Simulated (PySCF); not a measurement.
Finite-field polarisability of P⁻ (phosphorus, charge -1)

[Ne] 3s2 3p4, high-spin 3P determinant. Computed with PySCF 2.14 in aug-cc-pwCVDZ, with no relativity, point nucleus. Frozen: [Ne]. Energy changes in a uniform field (μhartree):

```
axis  F (au)        HF       MP2      CCSD   CCSD(T)
   x  0.0022  -101.697  -104.332  -105.433  -106.542
   x  0.0044  -407.052  -417.609  -422.040  -426.481
   y  0.0016   -96.380  -101.582  -106.400  -108.229
   y  0.0032  -385.951  -406.242  -425.782  -432.984
```

By symmetry the remaining axis equals x.

Question: Derive α along x at CCSD(T) from the two fields.

Answer: With ΔE = −αF²/2 − γF⁴/24, α = −(16 ΔE(F) − ΔE(2F))/(6F²) = 44.02 bohr³.

Question: And the mean polarisability at each level?

Answer: The components xx, yy, zz at CCSD(T) are 44.02, 84.55, 44.02, the third axis being equal by symmetry to one of the two computed. Means: HF 53.10, MP2 55.19, CCSD 56.74, CCSD(T) 57.53 bohr³.

The polarisability of an anion needs two sets of diffuse s and p functions; this basis lacks them, so these values show the method and not the converged property.

A double-zeta set is small for polarisabilities.
